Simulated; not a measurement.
Values are calculated unless marked as measured or tabulated.
Ds, configuration [Rn] 5f14 6d9 7s1 (a chosen configuration; the ground configuration is not known). Code: a radial shooting solver on a logarithmic mesh with Libxc functionals. Model: scalar-relativistic Kohn-Sham, r2SCAN, spin-polarised, spherical densities, finite nucleus; open shells are filled with parallel spins first (spin-orbit coupling, left out, can overturn this in heavy ions); meta-GGA in the generalised Kohn-Sham scheme; Fermi nuclear charge, rms radius 6.05 fm (estimated from 0.836 A^(1/3) + 0.57 fm).

X-ray form factor f0, the Fourier transform of the density (f0(0) = 110):

sin(theta)/lambda (1/angstrom),f0 (electrons)
0.05,108.596
0.1,104.870
0.15,99.853
0.2,94.436
0.25,89.122
0.3,84.114
0.4,75.181
0.5,67.601
0.6,61.174
0.8,51.042
1,43.615
1.25,36.905
1.5,31.890
2,24.092

Run time: the run behind this took 0.43 s of wall time on one thread (processor not recorded).
